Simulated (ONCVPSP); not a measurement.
# Fr (Z = 87), ONCV: configuration errors across variants

* Element: Fr (Z = 87)
* Generator: ONCVPSP 4.0.1
* Type: optimised norm-conserving Vanderbilt (ONCV)
* Functional: PBEsol
* Relativity: fully relativistic
* Frozen core: [Xe] 4f14 5d10
* Valence charge: 9
* Reference configuration: 6s2 6p6 7p1
* Partial waves: 6s: rc 2.05 bohr, ncon 4, nbas 7, qcut 2.7 1/bohr, 2 projectors, debl 0.5 Ha; 6p+7p: rc 4.00 bohr, ncon 4, nbas 7, qcut 3.5 1/bohr, 2 projectors; d scattering state at 0.04 Ha: rc 3.15 bohr, ncon 4, nbas 7, qcut 2.8 1/bohr, 2 projectors, debl 1.7 Ha
* Local potential: polynomial inside 1.80 bohr (lpopt 5, dvloc0 1 Ha)
* Core correction: none

Open shells are filled in proportion to 2j + 1.

In the s channel the program set the typed energies aside and used -1.095, 0.250 Ha. In the d channel the program set the typed energies aside and used 0.050, 1.750 Ha (j = l + 1/2; the other j can differ).

All-electron excitation energies from the reference (eV): (1) 6s2 6p6 7s1 7p0 -1.576; (2) 6s2 6p6 7p0 2.396; (3) 6s2 6p6 7s0.5 7p0 -0.053; (4) 6s2 6p5 7s1 7p0 15.075.

A true bound ghost makes a file unfit for plane-wave use even where its test errors are small: the radial tests pick states by their node count and pass the ghost by.

Errors AE − PS in meV (a dash: test not solved or not reliable):

| change | (1) | (2) | (3) | (4) | bound ghosts | GHOST(+) flags above zero |
| --- | --- | --- | --- | --- | --- | --- |
| base | +0.3 | +0.1 | +0.1 | -35 | none | s |
| local potential polynomial inside 1.80 bohr (lpopt 5, dvloc0 -1.5 Ha) | +0.3 | +0.1 | +0.1 | -35 | none | s, p3/2, p1/2, d3/2 |
| local potential polynomial inside 1.80 bohr (lpopt 5, dvloc0 0.5 Ha) | +0.3 | +0.1 | +0.1 | -35 | none | s, p3/2 |
| local potential polynomial inside 1.80 bohr (lpopt 5, dvloc0 2 Ha) | +0.2 | +0.1 | +0.1 | -35 | none | s |
| local potential polynomial inside 1.80 bohr (lpopt 5, dvloc0 3 Ha) | +0.2 | +0.1 | 0.0 | -35 | none | s |
| local potential polynomial inside 1.80 bohr (lpopt 5, dvloc0 7.5 Ha) | +0.3 | +0.1 | +0.1 | -36 | none | p3/2 |
| local potential polynomial inside 1.80 bohr (lpopt 5, dvloc0 9 Ha) | -0.6 | +0.1 | -0.4 | -85 | p3/2 | none |

Task: Give the same row for: local potential polynomial inside 1.80 bohr (lpopt 5, dvloc0 5 Ha).

Result: +0.2, +0.1, 0.0, -36; bound ghosts: none; GHOST(+) flags above zero: s.

Timing: 8 timed runs behind this took 7 to 7.2 s of wall time each (median 7.1 s), on one thread (processor not recorded).
